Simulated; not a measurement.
Atom: silicon atom, Si, net charge 0, triplet state.

Property: singlet-triplet gap (E(singlet) - E(triplet); the singlet is one closed-shell determinant, which may describe it poorly; each state is the SCF solution reached for its spin; for the singlet the Hartree-Fock reference is unstable and T1 is 0.019), in kcal/mol. Conventions: valence correlation only, UHF/UKS for unpaired electrons, spin-orbit terms neglected. No relativistic terms. Basis-set limits of correlation are two-point, X^-3; Hartree-Fock from the larger set.

```tsv
level	program	singlet-triplet gap (kcal/mol)	minus last row
HF/aug-cc-pVDZ	unnamed code	38.7	19.6
HF/aug-cc-pVTZ	unnamed code	38.1	19.0
PBE0/def2-TZVPD	unnamed code	30.1	11.0
MP2/aug-cc-pVDZ	unnamed code	31.9	12.8
MP2/aug-cc-pV(T+d)Z	unnamed code	28.9	9.8
SCS-MP2/def2-TZVPPD	unnamed code	26.0	6.9
CCSD/aug-cc-pVQZ	unnamed code	20.9	1.8
CCSD(T)/aug-cc-pVDZ	unnamed code	23.6	4.5
CCSD(T)/aug-cc-pV(Q+d)Z	unnamed code	19.5	0.4
CCSD(T)/CBS(aug-cc-pV(T+d)Z,aug-cc-pV(Q+d)Z)	unnamed code	19.1	0.0
```

The program is an electronic-structure code.
